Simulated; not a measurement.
Species: the praseodymium ion Pr+. Configuration: [Xe] 4f3 5d1 (not the ground configuration). All-electron calculation, scalar-relativistic Kohn-Sham, LDA (Slater exchange, Perdew-Wang correlation), spin-polarised, spherical densities, finite nucleus; open shells are filled with parallel spins first (spin-orbit coupling, left out, can overturn this in heavy ions); Fermi nuclear charge, rms radius 4.8919 fm. Program: a radial shooting solver on a logarithmic mesh with Libxc functionals.

Unscreened Slater integrals over Kohn-Sham orbitals (hartree). They are taken over the spin-up orbitals. Empty in this configuration: 6s.

F0(4f,4f): 0.81269
F2(4f,4f): 0.36508
F4(4f,4f): 0.22525
F6(4f,4f): 0.16102
F0(4f,5d): 0.38920
F2(4f,5d): 0.10337
F4(4f,5d): 0.053001
G1(4f,5d): 0.068540
G3(4f,5d): 0.048047
G5(4f,5d): 0.034916
F0(4f,5p): 0.58447
F2(4f,5p): 0.22052
G2(4f,5p): 0.13777
G4(4f,5p): 0.10132
F0(4f,5s): 0.65544
G3(4f,5s): 0.14900
F0(4f,6s): 0.28366
G3(4f,6s): 0.015785
F0(5d,5d): 0.30386
F2(5d,5d): 0.15332
F4(5d,5d): 0.099351
F0(5d,5p): 0.36804
F2(5d,5p): 0.16310
G1(5d,5p): 0.18148
G3(5d,5p): 0.11067
F0(5d,5s): 0.38035
G2(5d,5s): 0.10667
F0(5d,6s): 0.24772
G2(5d,6s): 0.085622
F0(5p,5p): 0.50870
F2(5p,5p): 0.27249
F0(5p,5s): 0.54672
G1(5p,5s): 0.36312
F0(5p,6s): 0.27344
G1(5p,6s): 0.022488
F0(5s,5s): 0.59703
F0(5s,6s): 0.27813
G0(5s,6s): 0.012027
F0(6s,6s): 0.22101

Derived for the open shells (J is the average intra-shell exchange parameter used in DFT+U). 4f: F4/F2 = 0.617, F6/F2 = 0.441, J = (286 F2 + 195 F4 + 250 F6)/6435 = 0.02931 hartree. 5d: Racah B = F2/49 - 5 F4/441 = 0.002003 hartree, C = 35 F4/441 = 0.007885 hartree, C/B = 3.94, F4/F2 = 0.648, J = (F2 + F4)/14 = 0.01805 hartree.

The run behind this needed 0.27 s of wall time on one thread (processor not recorded).
